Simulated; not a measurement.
A geometry relaxed with r2SCAN-D4/def2-TZVP, charge 0, multiplicity 1:

```xyz
10

N     -0.7222     1.6187     0.0320
Al     0.0001     0.0003    -0.0001
N      1.7404    -0.1888    -0.2783
N     -1.0182    -1.4297     0.2462
H     -1.7017     1.8149     0.1621
H     -0.2162     2.4829    -0.0769
H      2.3869     0.5648    -0.4479
H      2.2342    -1.0668    -0.2908
H     -2.0082    -1.4129     0.4311
H     -0.6951    -2.3835     0.2227
```

Task: Write the SMILES and the bond lengths and angles.

Result: `[NH2][Al]([NH2])[NH2]`
Bonds (Å): N1–Al2 1.773, N1–H5 1.007, N1–H6 1.007, Al2–N3 1.773, Al2–N4 1.773, N3–H7 1.007, N3–H8 1.007, N4–H9 1.007, N4–H10 1.007. Bond angles (°): Al2–N1–H5 125.2, Al2–N1–H6 125.2, H5–N1–H6 109.6, N1–Al2–N3 120.0, N1–Al2–N4 120.0, N3–Al2–N4 120.0, Al2–N3–H7 125.2, Al2–N3–H8 125.2, H7–N3–H8 109.6, Al2–N4–H9 125.2, Al2–N4–H10 125.2, H9–N4–H10 109.6.
